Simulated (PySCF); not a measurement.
Molecule: SMILES [H]/N=C\[SiH2]S, CH$_{5}$NSSi.

Structure with atom numbers: `[H]/[N:1]=[CH:2]\[SiH2:3][SH:4]`. Each H is labelled by its parent atom.

Spin–spin couplings on one PBE0-D3(BJ)/def2-SVP geometry, PySCF 2.14.0 with density-fitted response routines, gas phase, non-relativistic, equivalent pairs averaged; isotopes $^{29}$Si, $^{1}$H, $^{13}$C, $^{15}$N, $^{33}$S; functional B3LYP.

Task: How do the couplings (Hz) change with the basis set? Times are CPU seconds on shared hosts with different chips, so compare them loosely. Far from the basis limit: 6-31G*, pcJ-0, def2-TZVP, cc-pVTZ.

Result: 
| basis set | functions | $^{1}J$(Si3,H(Si3)) | $^{1}J$(C2,H(C2)) | $^{1}J$(C2,Si3) | $^{1}J$(N1,H(N1)) | $^{1}J$(S4,H(S4)) | $^{1}J$(Si3,S4) | $^{1}J$(N1,C2) | core-s |
| --- | --- | --- | --- | --- | --- | --- | --- | --- | --- |
| 6-31G* | 74 | -193.6 | 168.7 | -54.9 | -46.4 | 25.6 | 12.7 | -7.1 | 9.1 |
| pcJ-0 | 75 | -222.5 | 152.9 | -30.4 | -27.7 | -9.5 | 47.4 | 11.2 | 8.5 |
| pcJ-1 | 166 | -230.8 | 172.8 | -51.8 | -44.2 | 21.8 | 25.3 | 0.6 | 34 |
| def2-TZVP | 166 | -181.8 | 161.4 | -45.9 | -41.2 | 23.8 | 17.6 | 2.6 | 27 |
| cc-pVTZ | 198 | -168.7 | 155.1 | -41.2 | -36.3 | 17.6 | 20.5 | -4.7 | 34 |
| aug-cc-pVTZ-J | 328 | -231.0 | 173.2 | -50.5 | -46.9 | 21.7 | 26.0 | 1.7 | 75 |
| pcJ-2 | 330 | -232.5 | 171.7 | -50.8 | -45.9 | 21.2 | 25.6 | 2.1 | 80 |

The Fermi-contact term samples the wavefunction at the nucleus, which is why sets with added tight s functions (names with J) are made for couplings.

Hardware used for the timed runs behind this: one thread of Arm Neoverse V1 or Intel Xeon at 2.7 GHz. The machines were shared with other jobs.
